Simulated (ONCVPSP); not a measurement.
Before and after: ONCV potential for Pu

```json
{
  "Element": "plutonium (Pu)",
  "Generator": "ONCVPSP 4.0.1",
  "Type": "optimised norm-conserving Vanderbilt (ONCV)",
  "Functional": "PBE",
  "Relativity": "scalar-relativistic",
  "Frozen core": "[Xe] 4f14 5d10 6s2",
  "Valence charge": "14",
  "Reference configuration": "5f6 6p6 7s2",
  "Partial waves": "7s: rc 3.80 bohr, ncon 4, nbas 7, qcut 2 1/bohr, 2 projectors, debl 3.8 Ha; 6p: rc 2.65 bohr, ncon 3, nbas 6, qcut 5.3 1/bohr, 2 projectors, debl 0.4 Ha; d scattering state at 0.45 Ha: rc 3.75 bohr, ncon 3, nbas 7, qcut 2.3 1/bohr, 2 projectors, debl 1.6 Ha; 5f: rc 1.15 bohr, ncon 4, nbas 7, qcut 8.7 1/bohr, 2 projectors, debl 1.2 Ha",
  "Local potential": "polynomial inside 0.95 bohr (lpopt 5, dvloc0 1 Ha)",
  "Core correction": "Teter function, fcfact 5.75, rcfact 1.75"
}
```

In the p channel the program set the typed energies aside and used -0.822, 0.250 Ha. In the d channel the program set the typed energies aside and used -0.048, 1.552 Ha.

All-electron outer shells of the reference configuration (PBE, scalar-relativistic, ld1.x):

| shell | level (eV) | outermost node (bohr) | outermost maximum (bohr) |
| --- | --- | --- | --- |
| 6p | -22.38 | 0.85 | 1.56 |
| 7s | -3.85 | 1.69 | 3.47 |
| 5f | -1.97 | 0.42 | 0.99 |

Change: local potential polynomial inside 1.10 bohr (lpopt 5, dvloc0 3 Ha).

Cutoffs: the cutoffs (Ha) at which the residual kinetic energy of the hardest occupied pseudo-wave falls to 1 and 0.1 mHa per electron; they do not see the model core or the augmentation charge, which bear on the density cutoff. Errors are all-electron minus pseudo energies relative to the spin-unpolarised reference configuration.

What does the change do?

The potential gets neither clearly harder nor softer (140 Ha and 161 Ha → 140 Ha and 161 Ha); the bound ghosts move from d, p, s to p, s; the lowest positive-energy flag moves from s at 110.8 eV to d at 6.3 eV; the number of tests with a reliable result goes from 3 to 0. In the separable form a ghost depends on how the local part lies against the semilocal potential of the channel, so the choice of the local part can create or remove one.

```csv
quantity,base,changed
"cutoff, loose",140 Ha,140 Ha
"cutoff, tight",161 Ha,161 Ha
bound ghosts,"s, p, d","s, p"
GHOST(+) flags under 300 eV,s at 110.8 eV,d at 6.3 eV
tests with a reliable result,3 of 4,0 of 4
s: phases at 3.86 bohr within 0.05 rad from the reference energy up to (Ha; the scan ends near 5),n/a,n/a
p: phases at 2.70 bohr within 0.05 rad from the reference energy up to (Ha; the scan ends near 5),3.9,4.5
d: phases at 3.82 bohr within 0.05 rad from the reference energy up to (Ha; the scan ends near 5),0.5,0.2
f: phases at 1.17 bohr within 0.05 rad from the reference energy up to (Ha; the scan ends near 5),to the end of the scan,to the end of the scan
"rms error of d²Exc/dni dnj with the model core, mHa",2.75,2.77
```

 A true bound ghost makes a file unfit for plane-wave use even where its test errors are small: the radial tests pick states by their node count and pass the ghost by.

The phases are scanned on a grid, which can step over a narrow ghost, so a range of agreement may be shorter than given.

Timing: of two timed runs behind this, the shorter took 7 s of wall time and the longer 8.3 s, on one thread (processor not recorded).
